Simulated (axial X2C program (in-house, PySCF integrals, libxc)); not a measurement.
## Which molecule has these constants?

Calculated with an in-house all-electron X2C program for linear molecules (integrals from PySCF), spin-free (one-electron X2C) or two-component (2c: spin–orbit coupling with atomic mean-field Coulomb and Gaunt terms, which also bring small scalar terms), in Dyall basis sets with cores contracted in-house; open shells are unrestricted.

A two-component PBE0 calculation in a Dyall 3-zeta basis gave Re = 3.281 Å, ωe = 116.6 cm⁻¹, De = 2.46 eV, dipole magnitude 10.91 D, Ω = 0.

Which molecule is it?
A. NaAt
B. LiAt
C. RbAt
D. HAt

C. The others have HAt 1.729 Å and 2008.4 cm⁻¹ (Ω = 0); LiAt 2.494 Å and 449.2 cm⁻¹ (Ω = 0); NaAt 2.813 Å and 228.9 cm⁻¹ (Ω = 0).

Each entry is the lowest single determinant of a limited PBE0 search at one distance. De goes to single-determinant-based atoms at the same level (for ions the charge split of lowest energy) and is withheld (n/a) where an atom does not fit its ground term or J level. Main or longest-lived isotopes. The functionals have no current term, which raises determinants with orbital currents.

Run times: 4 timed runs behind this (inputs of 2 atoms) took 2.7 to 10 s of wall time each, on 1 to 2 threads of various Arm Neoverse processors. The hosts were shared with other jobs.
